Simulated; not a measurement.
The numbers below are computed, except where a source is named.
The rutherfordium ion Rf3+, configuration [Rn] 5f13 7s1.5 7p0.5 (fractional occupations, a model configuration).

Code: a radial shooting solver on a logarithmic mesh with Libxc functionals. Model: Dirac Kohn-Sham, BLYP, spin-unpolarised, spherical densities, finite nucleus; open shells fill j = l - 1/2 first; Fermi nuclear charge, rms radius 5.95 fm (estimated from 0.836 A^(1/3) + 0.57 fm).

Energy parts (eV):
| part | energy |
|---|---|
| total | -1053410.67 |
| kinetic | 1397528.14 |
| electron-nucleus | -2815690.04 |
| Hartree | 381237.32 |
| exchange-correlation | -16486.10 |

Orbitals (lengths in bohr, moments of r in powers of bohr):
| orbital | occ. | eigenvalue (eV) | <r^4> |
|---|---|---|---|
| 1s1/2 | 2 | -157170.0 | 9.893e-08 |
| 2s1/2 | 2 | -30865.50 | 0.00001250 |
| 2p1/2 | 2 | -29957.30 | 6.791e-06 |
| 2p3/2 | 4 | -22764.26 | 0.00001646 |
| 3s1/2 | 2 | -8112.665 | 0.0004451 |
| 3p1/2 | 2 | -7681.456 | 0.0003663 |
| 3p3/2 | 4 | -5972.099 | 0.0006946 |
| 3d3/2 | 4 | -5295.112 | 0.0004254 |
| 3d5/2 | 6 | -4977.575 | 0.0005050 |
| 4s1/2 | 2 | -2237.391 | 0.008540 |
| 4p1/2 | 2 | -2032.718 | 0.008391 |
| 4p3/2 | 4 | -1560.569 | 0.01469 |
| 4d3/2 | 4 | -1239.077 | 0.01438 |
| 4d5/2 | 6 | -1157.387 | 0.01659 |
| 4f5/2 | 6 | -733.8461 | 0.01469 |
| 4f7/2 | 8 | -710.6319 | 0.01571 |
| 5s1/2 | 2 | -558.2931 | 0.1334 |
| 5p1/2 | 2 | -471.2006 | 0.1507 |
| 5p3/2 | 4 | -344.3426 | 0.2671 |
| 5d3/2 | 4 | -217.0239 | 0.3900 |
| 5d5/2 | 6 | -198.4352 | 0.4582 |
| 6s1/2 | 2 | -111.8636 | 2.872 |
| 6p1/2 | 2 | -84.0734 | 4.215 |
| 6p3/2 | 4 | -61.9808 | 8.596 |
| 5f5/2 | 6 | -55.1632 | 1.725 |
| 5f7/2 | 7 | -52.0371 | 1.945 |
| 7s1/2 | 1.5 | -30.2764 | 80.92 |
| 7p1/2 | 0.5 | -23.6609 | 139.7 |
| 7p3/2 | 0 | -20.0548 | 241.7 |

The highest occupied level is 7p1/2 at -23.661 eV. The density falls to 0.001 e/bohr^3 at r = 4.13 bohr. The electron density at the nucleus is 1.72e+07 e/bohr^3. Summed over all electrons, <r^2> = 56.98 bohr^2, which gives a Langevin (diamagnetic) susceptibility term of -45.1 x 10^-6 cm^3/mol.

The calculation behind this took 0.28 s on one thread (processor not recorded).
